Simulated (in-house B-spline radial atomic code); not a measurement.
## Ionising Bh7+ with different functionals

Computed with an all-electron radial atomic-structure program (B-spline basis): scalar-relativistic (spin-free X2C) Hamiltonian, Fermi nucleus of rms radius 5.97332 fm, spin-polarised at highest spin, spherical fractional occupations for the functionals, the average over the highest-spin determinants for Hartree-Fock. The ionisation energy is the difference of two self-consistent energies, [Rn] 5f14 → [Rn] 5f13, without Breit or QED terms; ε is the level of the shell that loses the electron (its least bound occupied spin orbital). There is no spin-orbit coupling in this Hamiltonian.

Hybrids are left out here: with spherical fractional occupations of an open shell their exact exchange keeps a self-interaction that integer-occupation calculations don't have.

```
           method          rung  ΔSCF (eV)  -ε(5f) (eV)
     Hartree-Fock  Hartree-Fock     131.59       134.88
         LDA VWN5           LDA     133.78       122.49
         LDA PW92           LDA     133.77       122.48
LDA exchange-only           LDA     131.63       120.39
              PBE           GGA     133.51       122.23
           PBEsol           GGA     133.54       122.25
             BLYP           GGA     133.17       121.90
             RPBE           GGA     133.47       122.19
             PW91           GGA     133.60       122.32
             BP86           GGA     133.60       122.31
             AM05           GGA     133.58       122.29
             OLYP           GGA     134.33       123.02
             TPSS      meta-GGA     133.48       122.20
             SCAN      meta-GGA     133.77       122.57
           r2SCAN      meta-GGA     134.15       122.93
            M06-L      meta-GGA     134.17       122.94
          revTPSS      meta-GGA     133.48       122.20
```

**Question.** How do they compare with the NIST value?

**Answer.** NIST lists 134 eV ± 2.1 (tabulated theory, ground level to ground level). Errors run from -2.41 to +0.33 eV; all lie within about twice that uncertainty, so the table can't rank the methods. Hartree-Fock also lacks correlation.

Cost: 17 timed runs behind this took 0.3 to 0.81 s of wall time each (median 0.34 s), on one thread (processor not recorded).
